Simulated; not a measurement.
Reactions of C2H6AlB (`B[C](=C)[AlH2]`).

Computed with an electronic-structure code on PBE0-D4/def2-TZVP structures; ΔE is electronic, products minus reactants. CCSD(T)/CBS adds triple-zeta CCSD(T) − MP2 to the extrapolated MP2 energy (def2 sets, frozen cores). This one scheme is used for every species. DFT in def2-TZVPP. Elements past krypton have def2 core potentials. For I outer-core shells are correlated without core-valence functions, which leaves a few kJ/mol of doubt a bond. One conformer a species, not always the lowest.

```
                                                                  reaction  ωB97X-V (kcal/mol)  CCSD(T)/CBS(def2) (kcal/mol)
                    `B[C](=C)[AlH2]` + `CNCN` → `BN(C)CN` + `C=[CH][AlH2]`               -32.6                         -33.1
            `B[C](=C)[AlH2]` + `C[SiH2]BN` → `C[SiH2]B[NH][AlH2]` + `BC=C`               -16.4                         -16.9
          `B[C](=C)[AlH2]` + `O[SiH](O)F` → `BO[SiH](O)F` + `C=[CH][AlH2]`               -26.9                         -26.6
                           `B[C](=C)[AlH2]` + NH₃ → `C=[C](N)[AlH2]` + BH₃                15.1                          17.6
                           `B[C](=C)[AlH2]` + `CI` → `BC(=C)CI` + `[AlH3]`                 7.7                           7.4
`B[C](=C)[AlH2]` + `F[SiH2]N[SiH3]` → `BN([SiH3])[SiH2]F` + `C=[CH][AlH2]`               -23.7                         -24.0
                 `B[C](=C)[AlH2]` + `CN[SiH3]` → `CN[SiH2][AlH2]` + `BC=C`                 3.0                           3.3
     `B[C](=C)[AlH2]` + `O[SiH2][AlH2]` → `[AlH2][O][SiH2][AlH2]` + `BC=C`               -38.2                         -38.3
                        `B[C](=C)[AlH2]` + CH₃NH₂ → `BNC` + `C=[CH][AlH2]`               -33.3                         -33.1
              `B[C](=C)[AlH2]` + `[OH][AlH2]` → `[AlH2][O][AlH2]` + `BC=C`               -38.6                         -38.6
```

Largest T1 diagnostic: 0.013, for `[AlH2][O][AlH2]`.

Wall times of runs on species here (4 to 14 atoms): PBE0-D4/def2-TZVPP single point (25 runs), 0.35 to 5.5 s each on 2 to 4 threads; wB97X-V/def2-TZVPP single point (25 runs), 1.3 to 13 s each on 2 to 4 threads; CCSD(T)/def2-TZVPP single point (25 runs), 0.85 s to 13 min each on 2 to 4 threads, plus one NVIDIA H100 GPU for 2 of the runs; PBE0-D4/def2-TZVP vibrational analysis (20 runs), 3.5 s to 3.2 min each on 2 to 4 threads, plus one NVIDIA H100 GPU for one of the runs. They ran on various AMD EPYC, Arm Neoverse and Intel Xeon processors (where recorded). Some hosts and some GPUs were shared with other jobs. The program was a development build.
